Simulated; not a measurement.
Values are calculated unless marked as measured or tabulated.
Neutral beryllium, configuration 1s1 2s2 2p1 (not the ground configuration). Level of theory: scalar-relativistic Kohn-Sham, PBEsol, spin-polarised, spherical densities, point nucleus; open shells are filled with parallel spins first (a radial shooting solver on a logarithmic mesh with Libxc functionals).

Unscreened Slater integrals over Kohn-Sham orbitals (cm^-1). They are taken over the spin-up orbitals.

\begin{tabular}{lr}
integral & value \\ \hline
F0(2p,2p) & 95614 \\
F2(2p,2p) & 43309 \\
F0(2p,2s) & 95217 \\
G1(2p,2s) & 58028 \\
F0(2p,1s) & 136900 \\
G1(2p,1s) & 15282 \\
F0(2s,2s) & 95548 \\
F0(2s,1s) & 134990 \\
G0(2s,1s) & 9780.2 \\
F0(1s,1s) & 537490 \\
\end{tabular}

Derived for the open shells (J is the average intra-shell exchange parameter used in DFT+U). 2p: J = F2/5 = 8662 cm^-1.

Time and hardware: the calculation behind this needed 0.09 s (wall time) on one thread (processor not recorded).
